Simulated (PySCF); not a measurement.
A series of related compounds: Cu(C2H4)Cl, C₂H₄ClCu; `[F][Cu]1<-[CH2]=[CH2]->1`, C₂H₄CuF; Cu(C2H4)H ([H][Cu]1<-[CH2]=[CH2]->1, C₂H₅Cu).

[PySCF 2.14: coordinates at the PBE0-D3(BJ)/def2-SVP level; shieldings: GIAO B3LYP/pcSseg-1 (pcSseg-2 on Cu); equivalent nuclei averaged; a single conformation; relativity neglected; no solvent model]

Shifts are taken against calculated references (same method and geometry level): 13C (179.24 ppm) against TMS.

Question: How does the 63Cu shielding change along the series?

Answer: 
| compound | change | σ (ppm) | HOMO–LUMO gap (eV) |
| --- | --- | --- | --- |
| Cu(C2H4)Cl | base | 959 | 4.75 |
| Cu(C2H4)F | anion: Cl to F | 790 | 5.31 |
| Cu(C2H4)H | anion: Cl to H | 1043 | 4.37 |

Question: How does the 13C shift change along the series?

Answer: 
```json
{"compound": "Cu(C2H4)Cl", "change": "base", "δ (ppm)": "106.3", "HOMO–LUMO gap (eV)": "4.75"}
{"compound": "Cu(C2H4)F", "change": "anion: Cl to F", "δ (ppm)": "98.8", "HOMO–LUMO gap (eV)": "5.31"}
{"compound": "Cu(C2H4)H", "change": "anion: Cl to H", "δ (ppm)": "116.0", "HOMO–LUMO gap (eV)": "4.37"}
```

Time and hardware: 3 timed runs behind this (B3LYP/pcSseg-1 Cu:pcSseg-2 NMR shielding; inputs of 8 atoms) took 10 to 11 s of wall time each, on one thread (processor not recorded).
